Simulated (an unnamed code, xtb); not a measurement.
Ranking isomers of C5H5BClF

3 gas-phase structures of C5H5BClF, from a drawn sample of its isomers (lower ones may exist). Each was relaxed with GFN2-xTB; where two conformers were screened, the lower at r2SCAN-D4/def2-SVP is listed:

A. `C=CCC#CB(F)Cl`, a singlet
B. `C#CC/C=C\B(F)Cl`, a singlet
C. `C=C(C)C#CB(F)Cl`, a singlet

Question: Estimate their order in r2SCAN-D4/def2-SVP energy at these geometries, lowest first.

Answer: Calculated order at r2SCAN-D4/def2-SVP: C (0.0), A (7.9), B (16.3) kcal/mol.

Energies above the lowest of each column, in kcal/mol; the last columns are at B3LYP-D3(BJ)/def2-SVP geometries:

```csv
structure,GFN2-xTB,HF/STO-3G,r2SCAN-D4/def2-SVP,B3LYP-D3(BJ)/def2-SVP,CCSD(T)/def2-SVP + ΔMP2/def2-TZVPP
C,0.0,0.0,0.0,0.0,0.0
A,5.9,6.2,7.9,6.9,5.6
B,12.4,17.2,16.3,14.4,13.3
```

Every level run on C puts it lowest or level with the lowest. Flexible structures stand in one conformer each, not always the lowest. B keeps a small imaginary mode. ΔMP2 is the change of the MP2 energy from the smaller to the larger basis.

Programs: unnamed code, xtb 6.7.1.

Wall-clock times with 13 atoms in the input: unnamed code (15 runs), 0.28 s to 2.5 min each. They ran on 4 threads of Arm Neoverse N1. The times give a sense of scale. The hosts were shared, and the unnamed code was a development build.
